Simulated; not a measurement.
The numbers below are computed, except where a source is named.
The nuclear charge of the radium ion Ra+ is varied continuously with 87 electrons held in [Rn] 7s1. Code: a radial shooting solver on a logarithmic mesh with Libxc functionals. Model: scalar-relativistic Kohn-Sham, r2SCAN, spin-unpolarised, spherical densities, finite nucleus; meta-GGA in the generalised Kohn-Sham scheme; Fermi nuclear charge, rms radius 5.7211 fm. By the Hellmann-Feynman theorem dE/dZ = E(electron-nucleus)/Z, the electronic potential at the nucleus (averaged over a nucleus of fixed radius). The scalar-relativistic energy here is not variational (the density holds large components alone), so the two differ by a part that grows with Z.

Z     E (hartree)  E(electron-nucleus)/Z (hartree)  HOMO  e(HOMO) (eV)  <r> HOMO (bohr)
87    -24251.2336                         -699.939    7s        -2.119            5.757
87.2  -24393.0595                         -702.546    7s        -3.059            5.360
87.4  -24535.4217                         -705.156    7s        -4.079            5.050
87.6  -24678.3213                         -707.770    7s        -5.168            4.798
87.8  -24821.7590                         -710.389    7s        -6.320            4.586
88    -24965.7361                         -713.013    7s        -7.531            4.405
88.2  -25110.2535                         -715.641    7s        -8.798            4.247
88.4  -25255.3123                         -718.275    7s       -10.117            4.107
88.6  -25400.9138                         -720.914    7s       -11.486            3.982
88.8  -25547.0590                         -723.558    7s       -12.903            3.869
89    -25693.7492                         -726.207    7s       -14.367            3.765

The central difference of E at Z = 88 is -721.236 hartree, to compare with the third column; the second derivative is -13.5 hartree.

Run times: 11 timed runs behind this took 0.15 to 0.16 s of wall time each (median 0.16 s), on one thread (processor not recorded).
